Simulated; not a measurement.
Reactions of `CO[SiH2]S[SiH2]F`.

Gas-phase electronic energies from the program, PBE0-D4/def2-TZVP geometries. CCSD(T)/CBS adds triple-zeta CCSD(T) − MP2 to the extrapolated MP2 energy (def2 sets, frozen cores). This one scheme is used for every species. Functionals use def2-TZVPP. Open shells (•) are unrestricted, without spin–orbit coupling. For Ga outer-core shells are correlated without core-valence functions, which leaves a few kJ/mol of doubt a bond. Scalar relativity is left out up to krypton. Each species was taken in one conformer, which may not be the lowest.

| reaction | B2PLYP (kJ/mol) | MP2/CBS(def2) (kJ/mol) | PBE-D4 (kJ/mol) | HF/CBS(def2) (kJ/mol) |
| --- | --- | --- | --- | --- |
| `CO[SiH2]S[SiH2]F` → `F[SiH2]S[SiH3]` + `C=O` | 200 | 223 | 204 | 188 |
| `CO[SiH2]S[SiH2]F` → `CO[SiH2]S` + `F[SiH]` | 273 | 308 | 283 | 265 |
| `CO[SiH2]S[SiH2]F` + `O[CH2][GaH][OH]` → `CO[CH2][GaH][OH]` + `O[SiH2]S[SiH2]F` | -18 | -19 | -17 | -16 |
| `CO[SiH2]S[SiH2]F` + `N=CF` → `F/C=N/[SiH2]F` + `CO[SiH2]S` | 6 | 16 | 21 | -5 |
| `CO[SiH2]S[SiH2]F` + H₂ → `CO[SiH2]S[SiH3]` + H–F | 124 | 124 | 116 | 122 |
| `CO[SiH2]S[SiH2]F` → `F[SiH2][S]`• + `CO[SiH2]`• | 381 | 431 | 388 | 285 |
| `CO[SiH2]S[SiH2]F` → `CO[SiH2][S]`• + `F[SiH2]`• | 383 | 430 | 392 | 285 |
| `CO[SiH2]S[SiH2]F` + `N=C=C=O` → `CN=C=C=O` + `O[SiH2]S[SiH2]F` | -44 | -49 | -46 | -36 |
| `CO[SiH2]S[SiH2]F` + CH₄ → `C[SiH2]S[SiH2]F` + CH₃OH | 108 | 107 | 96 | 114 |
| `CO[SiH2]S[SiH2]F` + H₂ → `F[SiH2]S[SiH3]` + CH₃OH | 83 | 95 | 82 | 72 |

(1) Give the CCSD(T)/CBS values in the same order. (Estimate.)

Largest T1 diagnostic: 0.019, for `N=C=C=O`.

## Answers

(1) The calculation gave: 212, 285, -18, 16, 119, 409, 410, -41, 104, 87 kJ/mol.

Wall-clock times of runs on species here (2 to 13 atoms): PBE-D4/def2-TZVPP single point (22 runs), 0.1 to 6.5 s each on 2 to 4 threads, plus one NVIDIA H100 GPU for one of the runs; PBE0-D4/def2-TZVP vibrational analysis (20 runs), 0.15 s to 8.5 min each on 2 to 4 threads, plus one NVIDIA H100 GPU for 2 of the runs. They ran on various AMD EPYC and Arm Neoverse processors (where recorded). Some hosts and some GPUs were shared, so the times are rough. The program was a development build.
